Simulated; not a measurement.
Atom: rhodium atom, Rh, net charge 0, quartet state.

Quantity: electron affinity (to the triplet state of charge -1; a negative value means that the extra electron is unbound and the number depends on the basis; each state is the SCF solution reached for its spin; for the triplet the Hartree-Fock reference is unstable and T1 is 0.037), in eV. Frozen core in correlated methods unless marked; unrestricted references for open shells; no spin-orbit coupling. Frozen are the shells of the preceding noble gas and the d and f shells that filled before the atom's block. Elements after Kr use the def2 effective core potentials (scalar-relativistic). Only the aug- sets hold the full diffuse shells that anions need, so the other rows hang on the basis. 

| level | program | electron affinity (eV) |
|---|---|---|
| RI-HF/def2-TZVPPD | unnamed code | -0.34 |
| RI-HF/def2-QZVPPD | unnamed code | -0.24 |
| SVWN5/def2-TZVPD | unnamed code | 1.25 |
| PBE/def2-TZVPD | unnamed code | 0.96 |
| r2SCAN/def2-TZVPD | unnamed code | 0.85 |
| B3LYP/def2-TZVPD | unnamed code | 1.01 |
| PBE0/def2-TZVPD | unnamed code | 0.76 |
| BHLYP/def2-TZVPD | unnamed code | 0.69 |
| wB97M-V/def2-TZVPD | unnamed code | 0.88 |
| wB97X-V/def2-TZVPD | unnamed code | 0.71 |
| wB97X/def2-TZVPD | unnamed code | 1.14 |
| B2PLYP/def2-TZVPD | unnamed code | 0.79 |
| RI-MP2/def2-TZVPPD | unnamed code | 0.45 |
| RI-MP2/def2-QZVPPD | unnamed code | 0.60 |
| CCSD/def2-SVPD | unnamed code | 0.65 |
| CCSD/def2-TZVPPD | unnamed code | 0.69 |
| CCSD/def2-QZVPPD | unnamed code | 0.84 |
| CCSD(T)/def2-SVPD | unnamed code | 0.74 |
| CCSD(T)/def2-TZVPPD | unnamed code | 0.81 |
| CCSD(T)/def2-QZVPPD | unnamed code | 0.98 |

The program is a first-principles code.
